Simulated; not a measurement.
Values are calculated unless marked as measured or tabulated.
Correlation energies from several functionals, in hartree. Species: Lu3+ [Xe] 4f14; Rh4+ [Kr] 4d5; Mg2+ [Ne]; Lu+ [Xe] 4f14 6s2; Tb4+ [Xe] 4f7. Code: a radial shooting solver on a logarithmic mesh with Libxc functionals. Model: non-relativistic Kohn-Sham, LDA (Slater exchange, Perdew-Wang correlation), spin-polarised, spherical densities, point nucleus. Every spin shell is full or empty, so the densities are truly spherical. Functionals are evaluated on that one density, not self-consistently.

functional     Lu3+     Rh4+      Mg2+      Lu+     Tb4+
PW92        -7.1115  -3.9652  -0.81711  -7.1835  -6.2279
PZ          -7.1153  -3.9565  -0.81413  -7.1877  -6.2207
Wigner      -3.7002  -2.1127  -0.52798  -3.7783  -3.2334
PBE         -4.1279  -2.1573  -0.37332  -4.1648  -3.5448
PBEsol      -4.6312  -2.4501  -0.43975  -4.6782  -3.9913
LYP         -3.7133  -2.0688  -0.41143  -3.7673  -3.2442
PW91        -4.4384  -2.3418  -0.41123  -4.4774  -3.8248
AM05        -6.6856  -3.6885  -0.73655  -6.7482  -5.8393
OP (B88)    -3.6443  -2.0070  -0.41205  -3.6786  -3.1740

Timing: 5 timed runs behind this took 0.09 to 0.28 s of wall time each (median 0.22 s), on one thread (processor not recorded).
